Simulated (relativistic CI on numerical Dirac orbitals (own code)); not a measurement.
Lr4+: 5f valence photoemission

Computed with this model: Dirac-Coulomb-Breit CI, KLI orbitals optimised for each configuration, a model potential for QED, multiplet model of photoemission in the sudden approximation, unscaled Slater integrals; configurations [Rn] 5f13 → [Rn] 5f12; 300 K; Lorentzian 0.2 eV and Gaussian 0.3 eV FWHM. Energies are those of the free ion, without screening or charge transfer. The energies are binding energies and can lie tens of eV above those of solids. S is read from ⟨S²⟩ = S(S + 1).

Field parameters in Wybourne normalisation; cubic f-shell fields have B⁴₄ = √(5/14) B⁴₀ and B⁶₄ = −√(7/2) B⁶₀. The field is a parameter set, without covalency.

Computed curve for Oh, B40 = -7730, B60 = -870 cm⁻¹, scaled to 100 at the maximum (points under 2 are left out and the grid is thinned):

Energy (eV), Intensity and a bar:
```
     57.9        2.3 
     58.0        2.8 
     58.2        4.6 #
     58.3        6.3 #
     58.4        9.4 ##
     58.6       28.9 ########
     58.7       51.6 ###############
     58.9      100.0 ##############################
     59.0       99.7 ##############################
     59.1       78.8 ########################
     59.3       36.3 ##########
     59.4       33.7 ##########
     59.5       37.6 ###########
     59.7       30.8 #########
     59.8       21.0 ######
     60.0        8.2 ##
     60.1        5.7 #
     60.2        4.6 #
     60.4        4.0 #
     60.5        4.1 #
     60.6        4.7 #
     60.8        8.3 ##
     60.9       13.6 ####
     61.1       36.8 ###########
     61.2       49.7 ###############
     61.3       58.9 #################
     61.5       60.5 ##################
     61.6       48.9 ##############
     61.7       35.6 ##########
     61.9       29.8 #########
     62.0       33.4 ##########
     62.2       33.1 ##########
     62.3       28.2 ########
     62.4       20.7 ######
     62.6        7.8 ##
     62.7        5.0 #
     62.8        3.7 #
     63.0        2.7 
     63.1        2.5 
     63.3        2.9 
     63.4        3.6 
     63.5        5.3 #
     63.7       12.2 ###
     63.8       15.0 ####
     63.9       16.3 ####
     64.1       20.8 ######
     64.2       23.9 #######
     64.4       31.0 #########
     64.5       35.2 ##########
     64.6       35.6 ##########
     64.8       21.0 ######
     64.9       14.3 ####
     65.0       11.5 ###
     65.2       11.1 ###
     65.3        9.0 ##
     65.5        3.6 
     65.6        2.3 
     66.4        2.0 
     66.6        2.6 
     66.7        2.3
```

The ground state has S = 0.50, and the centroid lies at 61.20 eV.
